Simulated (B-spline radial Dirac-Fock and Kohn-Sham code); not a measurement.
What relativity does to the binding energies of Md⁷⁺

System: Md⁷⁺, configuration [Rn] 5f8.

Both columns are ΔSCF binding energies of the configuration average from a radial B-spline solver: non-relativistic Hartree-Fock with a point nucleus, and Dirac-Fock with a finite nucleus and the Coulomb interaction alone, averaged over the two j levels with weights 2j+1.

```tsv
shell	Hartree-Fock (eV)	Dirac-Fock (eV)	shift (eV)	shift (%)
1s	122727.4	146673.1	+23945.63	+19.51
2s	21940.2	28673.6	+6733.40	+30.69
2p	21270.0	23612.9	+2342.90	+11.02
3s	5848.4	7607.0	+1758.53	+30.07
3p	5515.0	6194.0	+678.98	+12.31
3d	4898.3	4865.0	-33.25	-0.68
4s	1668.1	2165.3	+497.27	+29.81
4p	1507.8	1692.9	+185.09	+12.28
4d	1209.5	1195.6	-13.91	-1.15
4f	791.7	733.3	-58.38	-7.37
5s	470.7	601.7	+130.98	+27.82
5p	402.3	445.0	+42.72	+10.62
5d	278.8	270.1	-8.70	-3.12
5f	132.3	118.3	-14.02	-10.60
6s	144.1	173.7	+29.59	+20.53
6p	118.8	126.7	+7.90	+6.65
```

Relativity binds 1s, 2s, 2p, 3s, 3p, 4s, 4p, 5s, 5p, 6s, 6p more strongly, among those listed most of all 2s in relative terms, and 3d, 4d, 4f, 5d, 5f more weakly, because the contracted s and p shells screen the nucleus better.

Values without a named source are computed, but for edge energies of neutral atoms, which are taken from tables.
